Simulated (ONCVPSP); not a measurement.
Transferability test, ONCV potential for thorium (Th)

- Element: thorium (Th)
- Generator: ONCVPSP 4.0.1
- Type: optimised norm-conserving Vanderbilt (ONCV)
- Functional: revPBE
- Relativity: scalar-relativistic
- Frozen core: [Xe] 4f14 5d10
- Valence charge: 12
- Reference configuration: 6s2 6p6 6d2 7s1.5 (charge +0.5)
- Partial waves: 6s+7s: rc 2.75 bohr, ncon 4, nbas 8, qcut 4.8 1/bohr, 2 projectors; 6p: rc 1.85 bohr, ncon 4, nbas 8, qcut 3.7 1/bohr, 2 projectors, debl 0.7 Ha; 6d: rc 3.25 bohr, ncon 4, nbas 7, qcut 5.6 1/bohr, 2 projectors, debl 1.1 Ha; f scattering state at 0.2 Ha: rc 2.95 bohr, ncon 3, nbas 7, qcut 4.2 1/bohr, 1 projector
- Local potential: polynomial inside 1.20 bohr (lpopt 5, dvloc0 6 Ha)
- Core correction: Teter function, fcfact 5, rcfact 1.3

In the p channel the program set the typed energies aside and used -0.962, 0.250 Ha. In the f channel the program set the typed energies aside and used -0.244 Ha.

Energies are relative to the spin-unpolarised reference configuration 6s2 6p6 6d2 7s1.5; without spin polarisation the order of configurations can differ from experiment.

| valence configuration | charge | ΔE all-electron (eV) | error AE − PS (meV) |
| --- | --- | --- | --- |
| 6s2 6p6 6d2 7s2 | 0 | -2.785 | +0.4 |
| 6s2 6p6 6d2 7s0 | +2 | 16.100 | -15 |

(1) What are ΔE and the potential's error for 6s2 6p6 6d2 7s1?

(2) What are ΔE and the potential's error for 6s2 6p6 6d3 7s1?

Levels in the configuration 6s2 6p6 6d2 7s0:

| level | all-electron (eV) | pseudo (eV) |
| --- | --- | --- |
| 6s | -58.723 | -58.812 |
| 6p | -36.118 | -36.125 |
| 6d | -14.817 | -14.807 |

Note: ghosts flagged at negative energy: s at -88.1 eV; GHOST(+) flagged for f at 55.0 eV, p at 56.0 eV, d at 87.2 eV. A true bound ghost makes a file unfit for plane-wave use.

Results:

(1) ΔE = 4.035 eV all-electron; the error (AE − PS) is -2.2 meV.

(2) ΔE = -1.382 eV all-electron; the error (AE − PS) is -7.8 meV.

Cost: the ONCVPSP run behind this needed 7.4 s on one thread (processor not recorded).
